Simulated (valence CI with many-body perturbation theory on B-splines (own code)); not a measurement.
The numbers below are computed, except where a source is named.
Fl42+: magnetic and hyperfine properties of the levels

Level of theory: configuration interaction combined with many-body perturbation theory (CI+MBPT): four valence electrons over a frozen Dirac-Fock core [Xe] 4f14, a basis of 9 s, 9 p, 10 d, 8 f, 5 g, 3 h, 1 i functions for each j, with the one-electron correlation potential Σ1 (screened to all orders), the two-electron term Σ2, the three-electron term Σ3, Breit, model QED; selected single and double excitations, second order for the rest (own B-spline code, finite nucleus).

No measured spectrum was set against this ion. As an estimate, large intervals hold to a few tenths of a per cent, small ones and those within an open d or f shell to about a per cent. The list stops below the first excitations out of the core. Only levels of the ground parity were solved; by the run's estimate the other parity begins above the list, which can be wrong where configurations are misplaced. The start configuration was taken from a lighter ion of the sequence.

A/g_I is the dipole constant over the nuclear g factor μ/I (μ in nuclear magnetons, uniformly magnetised nucleus), B/Q the quadrupole constant per barn. Both hold the static response of the core; the bare values leave it out. Large factors of s and p1/2 electrons are usually good to 5 to 10 %; those of open d and f shells near neutrality can be off by tens of per cent, and small factors of p3/2, d and f electrons come from cancelling terms and can be off by a factor of two or in sign, in half-filled shells by more. B is blank for J = 1/2, where it vanishes, and for nearly pure S terms. Energies count from the lowest level. Levels with J = 0 are left out.

Levels are named by their leading jj configuration (3d3/2^4 stands for four electrons in 3d with j = 3/2), which in mixed levels can hold well under half, so a name can repeat and another be missing. Letters in brackets count levels of one name in rising energy.

```
                    Level  E (cm⁻¹)      g  A/g_I (MHz)  A/g_I bare  B/Q (MHz/b)  B/Q bare
      (5d3/2^3 5d5/2) J=1    335780  1.497       -11300       -5650         6960      6050
      (5d3/2^3 5d5/2) J=4    371160  1.054        22300       25200        -3280     -4730
      (5d3/2^3 5d5/2) J=2    379310  1.175        13200       17000        34500     31700
      (5d3/2^3 5d5/2) J=3    387090  1.095        19500       22800        26500     23800
(5d3/2^2 5d5/2^2) J=2 [a]    694180  1.350        -1700        2450        14900     13700
(5d3/2^2 5d5/2^2) J=4 [a]    706580  1.136        16200       19700       -15600    -15400
(5d3/2^2 5d5/2^2) J=3 [a]    709510  1.199        10900       14600         5080      4500
    (5d3/2^2 5d5/2^2) J=5    721790  1.087        19400       22300        22000     19600
    (5d3/2^2 5d5/2^2) J=6    732440  1.068        21200       24100        28600     25400
    (5d3/2^2 5d5/2^2) J=1    733760  1.030        25000       28100         5690      4970
(5d3/2^2 5d5/2^2) J=3 [b]    740620  1.044        23600       26600         4070      3670
(5d3/2^2 5d5/2^2) J=4 [b]    746140  1.036        23200       25800        -2950     -2080
(5d3/2^2 5d5/2^2) J=2 [b]    748670  1.068        21100       24000        16200     14800
(5d3/2^2 5d5/2^2) J=2 [c]    782080  0.962        29800       32300        -6090     -5950
(5d3/2^2 5d5/2^2) J=4 [c]    795030  1.173        13400       17000        43500     39700
(5d3/2^2 5d5/2^2) J=2 [d]    829770  1.081        20800       24000       -21400    -19200
      (5d3/2 5d5/2^3) J=4   1066900  1.187        11700       15200       -31200    -29000
      (5d3/2 5d5/2^3) J=3   1068700  1.241         6600       10100         5790      5970
      (5d3/2 5d5/2^3) J=1   1081900  1.076        18000       19800         8950      7570
      (5d3/2 5d5/2^3) J=5   1089500  1.138        15800       19100       -19300    -18000
      (5d3/2 5d5/2^3) J=6   1092500  1.090        19100       21900        39100     36600
      (5d3/2 5d5/2^3) J=2   1108100  1.054        22700       25700        19800     17300
```

Run time: the run behind this took 2.4 min on one thread of Arm Neoverse V1. The host was shared with other jobs, which can slow a run.
